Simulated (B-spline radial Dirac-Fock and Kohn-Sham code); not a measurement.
**Electron momentum distribution of Bk¹⁰⁺: Compton profiles**

System: the Bk¹⁰⁺ ion, [Xe] 4f14 5d10 5f5 6s2 6p2.

Model: the impulse approximation on configuration-average Dirac-Fock orbitals. Program: an atomic code on a B-spline grid. pz is in atomic units of momentum; subshell profiles are per electron, for a selection of subshells; open shells are spread over both j values by their weights.

```tsv
pz	J total	J 3s1/2	J 3p1/2	J 5d5/2	J 6p3/2
0	7.140	0.0539	0.0313	0.128	0.311
0.15	7.119	0.0539	0.0313	0.128	0.311
0.21	7.099	0.0539	0.0313	0.128	0.310
0.31	7.051	0.0538	0.0313	0.128	0.309
0.46	6.948	0.0538	0.0313	0.128	0.305
0.67	6.750	0.0536	0.0313	0.128	0.289
0.97	6.397	0.0532	0.0313	0.128	0.241
1.4	5.870	0.0524	0.0313	0.127	0.141
2.1	5.142	0.0506	0.0313	0.116	0.0392
3	4.182	0.0474	0.0312	0.0834	0.0265
4.4	2.837	0.0410	0.0308	0.0299	0.0107
6.5	1.957	0.0298	0.0294	0.00641	0.00291
9.4	1.282	0.0163	0.0251	0.00514	0.00146
14	0.6622	0.00581	0.0153	0.00106	0.000312
20	0.3368	0.00412	0.00539	0.000435	0.000181
29	0.1492	0.00296	0.00130	0.000267	2.63e-05
43	0.05534	0.000576	0.00107	4.86e-05	1.91e-05
63	0.01947	0.000128	0.000525	4.26e-06	6.35e-06
92	0.006880	0.000107	0.000138	< 1e-6	1.01e-06
130	0.002546	5.13e-05	3.13e-05	< 1e-6	< 1e-6
```

J(0) = 7.140. The 6s1/2 subshell gives the largest part, 12 %.

Mean momentum ⟨p⟩ by subshell (a.u.): 1s1/2 124, 2s1/2 43.9, 2p1/2 56.7, 2p3/2 44.0, 3s1/2 21.5, 3p1/2 25.6, 3p3/2 21.8, 3d3/2 26.2, 3d5/2 25.1, 4s1/2 11.6, 4p1/2 13.0, 4p3/2 11.5, 4d3/2 13.0, 4d5/2 12.5, 4f5/2 13.8, 4f7/2 13.6, 5s1/2 5.94, 5p1/2 6.40, 5p3/2 5.69, 5d3/2 5.91, 5d5/2 5.70, 5f5/2 5.18, 5f7/2 5.10, 6s1/2 2.98, 6p1/2 3.11, 6p3/2 2.80.

Values without a named source are computed, but for edge energies of neutral atoms, which are taken from tables.
